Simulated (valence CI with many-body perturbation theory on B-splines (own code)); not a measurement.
Energy levels of Mc75+

Calculated by valence CI with perturbative core correlation (CI+MBPT): four valence electrons over a frozen Dirac-Fock core [Kr], a basis of 7 s, 7 p, 8 d, 6 f, 4 g, 1 h functions for each j, with the one-electron correlation potential Σ1, the two-electron term Σ2, the three-electron term Σ3, Breit, model QED; selected CI, second order for the rest, scaled by the run's own slope (own B-spline code, finite nucleus).

The last digits are not significant, and no measured levels were compared; by estimate large intervals hold to a few tenths of a per cent, small ones and those within an open d or f shell to about a per cent. Excitations out of the core, of the other parity, are not computed and may begin above about 264 eV (a cautious bound); beyond it only levels of the ground parity were kept, without lifetimes. The start configuration was taken from a lighter ion of the sequence.

Levels 1 to 19 of 19, with energies above the lowest level, (4d3/2^4) J=0. "Leading %" is the weight of the configuration and term that name the level; weights of strongly mixed levels are sums over their largest components and can fall short. In the jj column 3d3/2^4 stands for four electrons in 3d with j = 3/2.

```csv
No.,Configuration,Term,J,E (Ry),Leading %,Leading jj,g
1,4d⁴,³P,0,0.000,62,4d3/2^4 (100 %),
2,4d⁴,⁵D,1,12.799,51,4d3/2^3 4d5/2 (100 %),1.488
3,4d⁴,¹G,4,13.458,28,4d3/2^3 4d5/2 (100 %),1.041
4,4d⁴,¹D,2,13.690,22,4d3/2^3 4d5/2 (100 %),1.157
5,4d⁴,³F,3,13.833,33,4d3/2^3 4d5/2 (100 %),1.077
6,4d⁴,⁵D,2,26.018,63,4d3/2^2 4d5/2^2 (100 %),1.362
7,4d⁴,⁵D,0,26.079,68,4d3/2^2 4d5/2^2 (100 %),
8,4d⁴,³H,4,26.258,41,4d3/2^2 4d5/2^2 (100 %),1.121
9,4d⁴,⁵D,3,26.351,46,4d3/2^2 4d5/2^2 (100 %),1.194
10,4d⁴,³H,5,26.533,65,4d3/2^2 4d5/2^2 (100 %),1.078
11,4d⁴,¹I,6,26.713,58,4d3/2^2 4d5/2^2 (100 %),1.056
12,4d⁴,³D,1,26.855,48,4d3/2^2 4d5/2^2 (100 %),1.002
13,4d⁴,³F,3,26.936,45,4d3/2^2 4d5/2^2 (100 %),1.023
14,4d⁴,³G,4,27.039,48,4d3/2^2 4d5/2^2 (100 %),1.028
15,4d⁴,³F,2,27.126,35,4d3/2^2 4d5/2^2 (100 %),1.055
16,4d⁴,³F,2,27.792,57,4d3/2^2 4d5/2^2 (100 %),0.939
17,4d⁴,³F,4,28.059,63,4d3/2^2 4d5/2^2 (100 %),1.159
18,4d⁴,¹D,2,28.812,58,4d3/2^2 4d5/2^2 (99 %),1.063
19,4d⁴,¹S,0,29.785,64,4d3/2^2 4d5/2^2 (99 %),
```

The ionisation energy to 4d³ ²D3/2 of the next ion comes out as 6034.7 eV. All 19 levels together are meant to be complete up to 19.390 Ry.

The run behind this took 38 s on one thread of Intel Xeon at 2.3 GHz. The host was shared, so the time is rough.
